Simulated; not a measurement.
Species: Re V. Configuration: [Xe] 4f14 5d2 6s1 (not the ground configuration).

All-electron calculation, scalar-relativistic Kohn-Sham, PBE, spin-polarised, spherical densities, point nucleus; open shells are filled with parallel spins first (spin-orbit coupling, left out, can overturn this in heavy ions). Program: a radial shooting solver on a logarithmic mesh with Libxc functionals.

Energy parts (Ry):
part                       energy
total                 -33377.3151
kinetic                36893.8317
electron-nucleus      -82378.2433
Hartree                12764.8440
exchange-correlation    -657.7475

Orbitals (lengths in bohr, moments of r in powers of bohr; <r^-3> diverges for s and p1/2; r(max) is where P^2 peaks):
orbital  occ.  eigenvalue (Ry)   r(max)  <r^-3>
1s up       1        -5271.090  0.01124       -
1s down     1        -5271.088  0.01124       -
2s up       1        -916.8975  0.06451       -
2s down     1        -916.8863  0.06451       -
2p up       3        -800.5269  0.05303   20810
2p down     3        -800.5178  0.05303   20810
3s up       1        -215.0422   0.1819       -
3s down     1        -215.0380   0.1819       -
3p up       3        -180.7349   0.1803    4665
3p down     3        -180.7303   0.1803    4665
3d up       5        -141.8803   0.1469   595.4
3d down     5        -141.8724   0.1469   595.4
4s up       1        -47.72399   0.4125       -
4s down     1        -47.71283   0.4126       -
4p up       3        -36.47336   0.4330    1091
4p down     3        -36.46257   0.4330    1091
4d up       5        -22.36695   0.4432   119.7
4d down     5        -22.35390   0.4433   119.7
4f up       7         -6.70671   0.4168   21.01
4f down     7         -6.68260   0.4167   21.10
5s up       1         -9.84205   0.9358       -
5s down     1         -9.74259   0.9331       -
5p up       3         -6.97760    1.054   170.6
5p down     3         -6.84735    1.049   174.2
5d up       2         -3.64712    1.333   11.62
5d down     0         -3.47286    1.319   11.96
6s up       1         -3.09845    2.172       -
6s down     0         -2.91639    2.176       -

The highest occupied level is 6s up at -42.157 eV. The configuration is held as typed, so some empty levels lie below it. Spin moment in Bohr magnetons: 3. The density falls to 0.001 e/bohr^3 at r = 3.53 bohr. Summed over all electrons, <r^2> = 34.77 bohr^2, which gives a Langevin (diamagnetic) susceptibility term of -27.5 x 10^-6 cm^3/mol.

The calculation behind this took 0.41 s of wall time on one thread (processor not recorded).
